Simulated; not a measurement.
Consider the substitution at a C–Si bond: `C[SiH](Cl)[SnH3]` + `COB(C)O` → `COB(C)OC` + `Cl[SiH2][SnH3]`.

Isolated molecules relaxed with PBE0-D4/def2-TZVP; ΔE leaves out vibrations. CBS: MP2 limit from def2 TZ/QZ plus the TZ coupled-cluster correction, frozen cores. Functionals use def2-TZVPP. B3LYP here is the variant with VWN-RPA as its local correlation; programs differ in this. Elements past krypton have def2 core potentials. For Sn outer-core shells are correlated without core-valence functions, which leaves a few kJ/mol of doubt a bond. One conformer a species, not always the lowest.

| level | ΔE (kJ/mol) | difference from CCSD(T)/CBS |
| --- | --- | --- |
| PBE-D4 | 103.1 | -1.8 |
| r2SCAN-D4 | 104.5 | -0.4 |
| PBE0-D4 | 104.4 | -0.5 |
| B3LYP-D4 | 98.0 | -6.9 |
| ωB97X-V | 97.7 | -7.2 |
| ωB97M-V | 103.4 | -1.5 |
| B2PLYP | 99.7 | -5.2 |
| PBE | 101.5 | -3.4 |
| r2SCAN | 104.3 | -0.6 |
| PBE0 | 102.9 | -2.0 |
| B3LYP | 95.1 | -9.8 |
| HF/def2-TZVPP | 87.8 | -17.1 |
| MP2/def2-TZVPP | 110.0 | 5.1 |
| SCS-MP2/def2-TZVPP | 101.2 | -3.7 |
| CCSD/def2-TZVPP | 100.0 | -4.9 |
| CCSD(T)/def2-TZVPP | 101.2 | -3.7 |
| HF/def2-QZVPP | 87.4 | -17.5 |
| MP2/def2-QZVPP | 112.0 | 7.1 |
| SCS-MP2/def2-QZVPP | 103.4 | -1.5 |
| HF/CBS(def2) | 87.3 | -17.6 |
| MP2/CBS(def2) | 113.7 | 8.8 |
| CCSD/CBS(def2) | 103.7 | -1.2 |
| CCSD(T)/CBS | 104.9 | 0 |

Largest T1 diagnostic among the species: 0.012.

In def2-TZVPP, CCSD(T) changes the Hartree–Fock value by +13.4 kJ/mol (the triples alone add +1.2 kJ/mol) and MP2 changes it by +22.2 kJ/mol.

CCSD(T)/CBS has its own doubt, a few kJ/mol and more with outer-core shells, so smaller differences from it don't rank the levels.

Wall times of runs on species here (8 to 15 atoms): PBE-D4/def2-TZVPP single point (4 runs), 2.2 to 3.2 s each on 2 to 4 threads, plus one NVIDIA H100 GPU for one of the runs; PBE0-D4/def2-TZVP vibrational analysis (3 runs), 2.1 to 3.2 min each on 2 to 4 threads. They ran on AMD EPYC 7R13 or Arm Neoverse V1 (where recorded). Some hosts and some GPUs were shared with other jobs. The program was a development build.
